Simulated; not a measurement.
The radon ion Rn2+, configuration [Hg] 6p2 5f2 (not the ground configuration). Calculated with a radial shooting solver on a logarithmic mesh with Libxc functionals: scalar-relativistic Kohn-Sham, SCAN, spin-polarised, spherical densities, finite nucleus; open shells are filled with parallel spins first (spin-orbit coupling, left out, can overturn this in heavy ions); meta-GGA in the generalised Kohn-Sham scheme; Fermi nuclear charge, rms radius 5.6915 fm.

Normalised radial functions P(r) = r R(r), r in bohr:

| r | 6s up | 6s down | 5f up |
|---|---|---|---|
| 0.0005839 | 0.0321 | 0.0328 | 0.0000 |
| 0.0009361 | 0.0448 | 0.0458 | 0.0000 |
| 0.001513 | 0.0614 | 0.0627 | 0.0000 |
| 0.002425 | 0.0802 | 0.0820 | 0.0000 |
| 0.00392 | 0.0981 | 0.1002 | 0.0000 |
| 0.006284 | 0.1048 | 0.1071 | 0.0000 |
| 0.01016 | 0.0827 | 0.0845 | 0.0000 |
| 0.01628 | 0.0127 | 0.0130 | 0.0002 |
| 0.0261 | -0.0976 | -0.0997 | 0.0010 |
| 0.04218 | -0.1589 | -0.1624 | 0.0050 |
| 0.06762 | -0.0199 | -0.0203 | 0.0201 |
| 0.1093 | 0.2161 | 0.2208 | 0.0650 |
| 0.1752 | 0.0287 | 0.0292 | 0.1452 |
| 0.2831 | -0.3184 | -0.3252 | 0.1930 |
| 0.4539 | 0.1888 | 0.1935 | 0.0719 |
| 0.7278 | 0.3835 | 0.3892 | -0.2078 |
| 1.176 | -0.5722 | -0.5748 | -0.4559 |
| 1.886 | -0.8348 | -0.8380 | -0.5577 |
| 3.047 | -0.2834 | -0.2685 | -0.4968 |
| 4.885 | -0.0215 | -0.0201 | -0.2930 |
| 7.895 | -0.0002 | -0.0002 | -0.0762 |
| 12.66 | 0.0000 | 0.0000 | -0.0049 |

6s up: eigenvalue -44.575 eV, 5 radial nodes at r = 0.0173, 0.0702, 0.180, 0.402, 0.906 bohr, <r> = 1.80 bohr, 90 % of the charge inside 2.57 bohr. 6s down: eigenvalue -41.956 eV, 5 radial nodes at r = 0.0173, 0.0702, 0.180, 0.402, 0.904 bohr, <r> = 1.78 bohr, 90 % of the charge inside 2.53 bohr. 5f up: eigenvalue -8.352 eV, 1 radial node at r = 0.520 bohr, <r> = 2.92 bohr, 90 % of the charge inside 4.90 bohr.

Empty levels of this run are not shown, since the potential may be unsettled where no density lies.

The calculation behind this took 0.39 s of wall time on one thread (processor not recorded).
